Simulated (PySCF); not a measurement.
Identify the unknown among the candidates.

All candidates are C7H9FO.

| technique | computed result |
| --- | --- |
| UV, strongest line | among the 6 lowest singlet transitions: S4 at 7.83 eV (158 nm, f = 0.079) [TDDFT CAM-B3LYP/def2-SVPD] |
| Dipole | 2.28 D [CAM-B3LYP/def2-SVPD] |
| Polarisability | 77.2 au [CAM-B3LYP/def2-SVPD] |
| UV, first state | lowest singlet excitation: 4.32 eV (287 nm, f = 0.000) [TDDFT CAM-B3LYP/def2-SVPD] |
| Rotational structure | rotational constants A, B, C: 2.832, 1.476, 1.431 GHz [PBE0-D3(BJ)/def2-SVP] |

Electronic properties: PySCF, gas phase, density fitting. Levels stand in brackets. Geometry: PBE0-D3(BJ)/def2-SVP; no solvent, vibrations or thermal averaging.

**Question.** Which candidate is it?
A. `C=CC1(C(=O)F)CCC1`
B. `CC#C[C@]1(F)CCOC1`
C. `C#C[C@@H]1CC[C@@]1(F)OC`
D. `C#C[C@@H]1CC[C@]1(F)OC`
E. `O=C1C[C@@H]2CC[C@H]1[C@H]2F`

**Answer.** E. It is `O=C1C[C@@H]2CC[C@H]1[C@H]2F`. Numbering: `[O:1]=[C:2]1[CH2:3][C@@H:4]2[CH2:5][CH2:6][C@H:7]1[C@H:8]2[F:9]`. Its formula, C7H9FO, gives 3 degrees of unsaturation: 2 rings and 1 π bond in the structure found. The optimised geometry has point group C1 and is an asymmetric top.

The others, at the same levels:
- `C#C[C@@H]1CC[C@@]1(F)OC` fails: its computed lowest singlet excitation is 6.34 eV (195 nm, f = 0.000) (against 4.32 eV), static isotropic polarisability is 83.9 au (against 77.2 au) and rotational constant A is 2.067 GHz (against 2.832 GHz).
- `C#C[C@@H]1CC[C@]1(F)OC` fails: its computed lowest singlet excitation is 6.37 eV (195 nm, f = 0.000) (against 4.32 eV), static isotropic polarisability is 83.2 au (against 77.2 au) and rotational constant A is 2.072 GHz (against 2.832 GHz).
- `C=CC1(C(=O)F)CCC1` fails: its computed lowest singlet excitation is 5.81 eV (213 nm, f = 0.019) (against 4.32 eV), static isotropic polarisability is 82.3 au (against 77.2 au) and rotational constant A is 1.854 GHz (against 2.832 GHz).
- `CC#C[C@]1(F)CCOC1` fails: its computed lowest singlet excitation is 6.18 eV (201 nm, f = 0.000) (against 4.32 eV), static isotropic polarisability is 85.8 au (against 77.2 au) and rotational constant A is 3.718 GHz (against 2.832 GHz).

Each candidate is one conformer, not necessarily the lowest. The conformers computed, where there is a choice (atom-mapped SMILES and torsion angles):
- `[CH:1]#[C:2][C@@H:3]1[CH2:4][CH2:5][C@@:6]1([F:7])[O:8][CH3:9]`: C5–C6–O8–C9 171°
- `[CH:1]#[C:2][C@@H:3]1[CH2:4][CH2:5][C@:6]1([F:7])[O:8][CH3:9]`: C5–C6–O8–C9 -174°
- `[CH2:1]=[CH:2][C:3]1([C:4](=[O:5])[F:6])[CH2:7][CH2:8][CH2:9]1`: C1–C2–C3–C4 107°, C2–C3–C4–O5 118°

The conformers of `O=C1C[C@@H]2CC[C@H]1[C@H]2F` and `CC#C[C@]1(F)CCOC1` aren't listed.

Wall-clock times with 18 atoms in the input: PBE0-D3(BJ)/def2-SVP geometry optimisation (5 runs), 72 s to 4.9 min each; TDDFT CAM-B3LYP/def2-SVPD (5 runs), 1.7 to 12 min each. They ran on one thread of Arm Neoverse V2 (where recorded). The times give a sense of scale, and aren't a controlled comparison. Some hosts were shared, so the times are rough.
